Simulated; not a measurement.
A series of barriers

1,3-hydrogen shift: in every member these bonds form or tighten: H–O; these break or loosen: H–S. Only the spectator groups change.

Gas-phase electronic energies, without zero-point energy, by CCSD(T) at an estimated basis limit (MP2 extrapolated from triple and quadruple zeta, plus CCSD(T) − MP2 in triple zeta); the program, def2-TZVPP and QZVPP, frozen cores, on PBE0-D4/def2-TZVP structures. Extrapolation: Hartree–Fock as exp(−7.88 √X), correlation as X^−2.97. All energies, in eV, count from the reactant; the end structure is reached by relaxing down from the saddle. Brackets give SMILES, or, where every atom is bracketed, only which atoms are joined. Steps whose reference was doubtful or whose search ended elsewhere are left out.

| reactants | products | saddle | end structure |
| --- | --- | --- | --- |
| CH₂OS ([O][CH][SH]) | CH₂OS ([OH][CH][S]) | 1.371 | 0.028 |
| CH₄OSSi ([O][C]([SiH3])[SH]) | CH₄OSSi ([OH][C]([SiH3])[S]) | ? | -0.013 |
| C₂H₄OS ([CH3][C]([O])[SH]) | C₂H₄OS (CC(O)=S) | 1.352 | 0.069 |
| C₃H₄OS ([CH2][CH][C]([O])[SH]) | C₃H₄OS (C=CC(O)=S) | 1.297 | 0.025 |

(1) What is the height of the saddle for CH₄OSSi ([O][C]([SiH3])[SH])? (To be estimated.)

T1 diagnostic: at most 0.022. The restricted Hartree–Fock reference is unstable towards an unrestricted one at one or more of these structures.

For scale, one of the runs: CCSD(T)/def2-TZVPP, 222 basis functions (an equivalent command: `dft run in.yaml --threads 4`). The run took 27 s on 4 CPU threads (shared host), with 3.9 GiB of host memory at its peak.

Answers

(1) The calculation gives: 1.284 eV relative to the reactant, the lowest of the series.
